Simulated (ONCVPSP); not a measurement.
# Po: excitation energies, all-electron against ONCV

```json
{
 "Element": "polonium",
 "Generator": "ONCVPSP 4.0.1",
 "Type": "optimised norm-conserving Vanderbilt (ONCV)",
 "Functional": "PBEsol",
 "Relativity": "scalar-relativistic",
 "Frozen core": "[Xe] 4f14",
 "Valence charge": "16",
 "Reference configuration": "5d10 6s1 6p5",
 "Partial waves": "6s: rc 1.45 bohr, ncon 3, nbas 7, qcut 3.6 1/bohr, 2 projectors, debl 2.5 Ha; 6p: rc 1.85 bohr, ncon 4, nbas 8, qcut 4.7 1/bohr, 3 projectors, debl 0.7 Ha; 5d: rc 1.05 bohr, ncon 4, nbas 8, qcut 10.2 1/bohr, local",
 "Local potential": "the d channel",
 "Core correction": "Teter function, parameters optimised by the program"
}
```

Energies are relative to the spin-unpolarised reference configuration 5d10 6s1 6p5; without spin polarisation the order of configurations can differ from experiment.

Question: Give the all-electron excitation energy and the error of the potential for: 5d10 6s2 6p4; 5d10 6s2 6p3; 5d10 6s2 6p2; 5d9 6s2 6p5.

Answer:

| valence configuration | charge | ΔE all-electron (eV) | error AE − PS (meV) |
| --- | --- | --- | --- |
| 5d10 6s2 6p4 | 0 | -11.492 | -3.4 |
| 5d10 6s2 6p3 | +1 | -2.244 | -9.5 |
| 5d10 6s2 6p2 | +2 | 14.806 | -20 |
| 5d9 6s2 6p5 | 0 | 17.814 | -188 |

Levels in the configuration 5d9 6s2 6p5:

| level | all-electron (eV) | pseudo (eV) |
| --- | --- | --- |
| 5d | -37.709 | -38.128 |
| 6s | -18.878 | -18.925 |
| 6p | -6.631 | -6.613 |

Note: ghosts flagged at negative energy: s at -98.7 eV, p at -401.0 eV, p at -108.9 eV; GHOST(+) flagged for s at 415.2 eV. A true bound ghost makes a file unfit for plane-wave use.

Run time: the ONCVPSP run behind this took 9 s of wall time on one thread (processor not recorded).
